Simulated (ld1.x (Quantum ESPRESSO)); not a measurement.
Debugging a pseudopotential input (niobium, ld1.x (Quantum ESPRESSO) 7.5)

Command:

```bash
ld1.x < Nb.in > Nb.out
```

Input:

```
&input
   title='Nb', zed=41., rel=1, dft='PW91', iswitch=3, rmax=5.0,
   config='[Kr] 4d4 5s1 5p0',
   nld=3, rlderiv=2.45, eminld=-6.0, emaxld=5.0, deld=0.02
 /
 &inputp
   pseudotype=3, lpaw=.true., tm=.true., lloc=-1, rcloc=1.45,
   nlcc=.false.,
   which_augfun='BESSEL', rmatch_augfun=1.40,
   file_pseudopw='Nb.UPF', file_wfcaegen='ae.wfc', file_wfcncgen='nc.wfc', file_beta='beta', file_chi='chi', file_wfcusgen='us.wfc'
 /
6
4S  1  0   2.00   0.00  2.15  2.25  0.0
5S  2  0   1.00   0.00  2.15  2.25  0.0
4P  2  1   6.00   0.00  1.75  2.00  0.0
5P  3  1   0.00   0.00  1.75  2.00  0.0
4D  3  2   4.00   0.00  1.35  1.65  0.0
4D  3  2   0.00   0.45  1.35  1.65  0.0
 &test
   configts(1)='4s2 4p6 4d4 5s1 5p0'
 /
```

This is an input that runs to its end, with one change: mesh end rmax=5.0. The unchanged file is no sound one. The ghost test of this file was not conclusive. Its overlap operator is not positive definite in a basis up to 400 Ry (lowest eigenvalue s -0.01, p -0.08), so the file is unfit for use: the generalised eigenproblem breaks down once the basis is large enough, and its test numbers describe a broken file.

Task: How does the run end?

Result: The program stops during the generation: "compute_chi: chi too large beyond r_c".

```
      Generating local potential from pseudized AE potential:
      Matching radius rcloc =   1.4500

      Local pseudo, rcloc= 1.435 Estimated cut-off energy=    12.18 Ry

      Computing core charge for PAW:

       r > 0.76 : true rho core
       r < 0.76 : rho core = a sin(br)/r    a=  23.59  b=   3.57

      Integrated core pseudo-charge :   6.38
      Wfc-us  4S rcutus= 2.251  Estimated cut-off energy=    11.30 Ry
      l=   0 integral=    0.007199354 r(ikk)     2.550853307

 %%%%%%%%%%%%%%%%%%%%%%%%%%%%%%%%%%%%%%%%%%%%%%%%%%%%%%%%%%%%%%%%%%%%%%%%%%%%%%
     Error in routine compute_chi (1):
     chi too large beyond r_c
 %%%%%%%%%%%%%%%%%%%%%%%%%%%%%%%%%%%%%%%%%%%%%%%%%%%%%%%%%%%%%%%%%%%%%%%%%%%%%%

     stopping ...
```

Time and hardware: of two timed runs behind this (1 unconverged or failed), the shorter lasted 0.34 s of wall time and the longer 12 s, on one thread (processor not recorded).
